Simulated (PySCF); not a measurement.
C₆H₁₄GaO₂, doublet, at a GFN2-xTB geometry of the parent state (such geometries of metal compounds can be far from the true shape) (a state made from the parent by changing its charge; the spin is typed, not shown lowest); DF-HF/3-21G (PySCF).

The PySCF input:
```python
from pyscf import gto, scf

mol = gto.Mole()
mol.atom = '''
    Ga   -0.00425224    0.08656669    0.01591143
    O    -0.12554962   -0.54658204    1.67153131
    C    -1.03672757   -0.21536061    2.69135227
    C    -0.89784473   -1.40118228    3.66108726
    C    -2.45400630   -0.08255501    2.16218619
    H    -0.72080396    0.70369757    3.20152308
    H    -1.21320943   -2.32035763    3.17503553
    H    -1.52578062   -1.20420047    4.52720213
    H     0.13614044   -1.50164439    3.97807192
    H    -2.47263847    0.73468954    1.42488944
    H    -2.76376786   -1.00619900    1.67155150
    H    -3.15400741    0.15626117    2.95892806
    O     0.14765727    0.09651656   -1.75425581
    C     1.00541658    0.85278693   -2.57418982
    C     0.96270915    0.08067817   -3.90380314
    C     2.41272508    0.92295438   -2.00771618
    H     0.59493778    1.85867465   -2.73054504
    H     1.37222244   -0.91681482   -3.77004555
    H     1.55395135    0.63070326   -4.63261405
    H    -0.06245973    0.00165915   -4.25377742
    H     2.36663606    1.42329787   -1.02823954
    H     2.81716486   -0.08085218   -1.87135745
    H     3.07293949    1.49411216   -2.65558040
'''
mol.basis = '3-21g'
mol.spin = 1
mol.verbose = 4
mol.build()

mf = scf.ROHF(mol)
mf = mf.density_fit(auxbasis='def2-universal-jkfit')
mf.kernel()
mf.analyze()
```

Output, abridged:

```
PySCF version 2.14.0

[INPUT] verbose = 4
[INPUT] num. atoms = 23
[INPUT] num. electrons = 97
[INPUT] charge = 0
[INPUT] spin (= nelec alpha-beta = 2S) = 1
[INPUT] symmetry False subgroup None
[INPUT] Mole.unit = angstrom
[INPUT] Symbol           X                Y                Z      unit          X                Y                Z       unit  Magmom
[...]
nuclear repulsion = 738.477488870946
number of shells = 78
number of NR pGTOs = 216
number of NR cGTOs = 122
basis = 3-21g
ecp = {}

******** <class 'pyscf.df.df_jk.DFROHF'> ********
method = DFROHF
initial guess = minao
damping factor = 0
level_shift factor = 0
DIIS = <class 'pyscf.scf.diis.CDIIS'>
diis_start_cycle = 1
diis_space = 8
diis_damp = 0
SCF conv_tol = 1e-09
SCF conv_tol_grad = None
SCF max_cycles = 50
direct_scf = False
num. doubly occ = 48  num. singly occ = 1
Set gradient conv threshold to 3.16228e-05
******** <class 'pyscf.df.df.DF'> ********
auxbasis = def2-universal-jkfit
init E= -2296.35906844785
[...]
cycle= 1 E= -2296.63563532524  delta_E= -0.277  |g|= 0.809  |ddm|= 3.07
[...]
cycle= 2 E= -2296.74910297848  delta_E= -0.113  |g|= 0.539  |ddm|= 0.94
[...]
cycle= 3 E= -2296.80682834158  delta_E= -0.0577  |g|= 0.0811  |ddm|= 0.427
[...]
cycle= 4 E= -2296.81064107726  delta_E= -0.00381  |g|= 0.0209  |ddm|= 0.161
[...]
cycle= 5 E= -2296.81128916184  delta_E= -0.000648  |g|= 0.00991  |ddm|= 0.0619
[...]
cycle= 6 E= -2296.81156879716  delta_E= -0.00028  |g|= 0.00318  |ddm|= 0.0611
[...]
cycle= 7 E= -2296.81159398101  delta_E= -2.52e-05  |g|= 0.00067  |ddm|= 0.0219
[...]
cycle= 8 E= -2296.81159440197  delta_E= -4.21e-07  |g|= 0.000217  |ddm|= 0.00163
[...]
cycle= 9 E= -2296.81159445751  delta_E= -5.55e-08  |g|= 6.42e-05  |ddm|= 0.000712
[...]
cycle= 10 E= -2296.81159446094  delta_E= -3.43e-09  |g|= 1.73e-05  |ddm|= 0.000151
[...]
cycle= 11 E= -2296.81159446115  delta_E= -2.09e-10  |g|= 4.58e-06  |ddm|= 3.57e-05
[...]
Extra cycle  E= -2296.81159446118  delta_E= -3.27e-11  |g|= 2.04e-06  |ddm|= 9.37e-06
converged SCF energy = -2296.81159446118
**** SCF Summaries ****
Total Energy =                       -2296.811594461180448
Nuclear Repulsion Energy =             738.477488870945763
One-electron Energy =                -4666.382074405757521
Two-electron Energy =                 1631.092991073631538
Two-electron Coulomb Energy =         1757.178168794773683
DFT Exchange-Correlation Energy =     -126.085177721142145
HOMO-LUMO gap [eV] =                     4.346491369067143
**** MO energy ****
                Roothaan           | alpha              | beta
[...]
 ** Mulliken pop on meta-lowdin orthogonal AOs  **
 ** Mulliken pop  **
 ** Mulliken atomic charges  **
charge of    0Ga =      0.73938
charge of    1O =     -0.62771
charge of    2C =      0.18860
charge of    3C =     -0.25495
charge of    4C =     -0.27606
charge of    5H =      0.07470
charge of    6H =      0.08780
charge of    7H =      0.07271
charge of    8H =      0.09677
charge of    9H =      0.08501
charge of   10H =      0.08874
charge of   11H =      0.09470
charge of   12O =     -0.62771
charge of   13C =      0.18860
charge of   14C =     -0.25495
charge of   15C =     -0.27606
charge of   16H =      0.07470
charge of   17H =      0.08780
charge of   18H =      0.07271
charge of   19H =      0.09677
charge of   20H =      0.08501
charge of   21H =      0.08874
charge of   22H =      0.09470
Dipole moment(X, Y, Z, Debye): -0.00182,  0.03704,  0.00681
```
